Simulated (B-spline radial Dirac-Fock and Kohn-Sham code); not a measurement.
System: atomic curium in the configuration 1s2 2s2 2p6 3s2 3p6 3d10 4s2 4p6 4d10 4f14 5s2 5p6 5d10 5f7 6s2 6p6 6d1 7s2. These are calculated numbers from an atomic code on a B-spline grid; the model is Dirac-Hartree-Slater photoionisation with all multipoles and Dirac-Fock thresholds.

**Question.** Which of the sources Mg Kα (1253.6 eV), Al Kα (taken as 1486.9 eV), Ag Lα (2984.4 eV), Cr Kα (5414.7 eV), Cu Kα (8047.8 eV), Ga Kα (9251.7 eV), Mo Kα (17479.3 eV), Ag Kα (22162.9 eV) can ionise the 3s level, and how does the cross section change among them?

**Answer.** The computed threshold is 6354.1 eV, above Mg Kα, Al Kα, Ag Lα, Cr Kα; the others can ionise it. Cross sections: Cu Kα 7.47 kb, Ga Kα 6.10 kb, Mo Kα 2.11 kb, Ag Kα 1.36 kb. From the first to the last it falls by a factor of 5.5.
